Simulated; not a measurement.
Basis-set extrapolation for C$_{4}$H$_{7}$FSi, SMILES `CC1(F)C=C1[SiH3]` (PBE0-D4/def2-TZVP geometry, frozen core). Multiplicity 1, RHF reference.

|  | def2-TZVPP | def2-QZVPP |
| --- | --- | --- |
| HF | -543.948370 | -543.968493 |
| MP2 correlation | -1.018372 | -1.093055 |
| CCSD(T) correlation | -1.106961 | not run |

Energies in hartree. Use E(X) = E(∞) + A·exp(−7.88·√X) for Hartree–Fock and E(X) = E(∞) + B·X^(−2.97) for correlation, with X = 3 and 4, and add CCSD(T) minus MP2 of the smaller set to the MP2 limit.

Q: What is the CCSD(T) energy at the basis-set limit?

A: HF limit: -543.968493 + (-0.020123) × 0.13774 = -543.97126. MP2 limit: -1.093055 + (-0.074683) × 0.74074 = -1.14838. Higher-order term: -1.106961 − (-1.018372) = -0.08859. Total: -545.20823 hartree, 401.4 kJ/mol below CCSD(T)/def2-TZVPP.

Wall-clock times of runs on this molecule (13 atoms): PBE0-D4/def2-TZVPP single point, 4.8 s; CCSD(T)/def2-TZVPP single point, 7.9 min. They ran on 4 threads of Intel Xeon at 2.6 GHz. The hosts were shared, and the program was a development build.
